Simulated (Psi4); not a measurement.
Here is a job for Psi4.
```
memory 2 GB

molecule mol {
-1 1
C    -2.030489   -0.464116    0.160670
C    -0.597960   -0.949793    0.194349
Se    0.726339    0.443646   -0.182806
H    -2.330970   -0.082533   -0.789908
H    -2.751476   -1.224648    0.309628
H    -2.103585    0.346214    0.871196
H    -0.527122   -1.751466   -0.551399
H    -0.525710   -1.416217    1.181385
}

set {
  basis sto-3g
  reference rks
}

optimize('b3lyp')
print_variables()
```

Q: What does this run give for the nuclear repulsion energy, number of basis functions, total energy at the end of the optimisation?

A: 
The nuclear repulsion energy is 157.8495 Eh and the number of basis functions is 33. The total energy at the end of the optimisation comes out as -2453.024980 Ha.

A gas-phase anion may not be bound at this level; its values then depend on the basis.
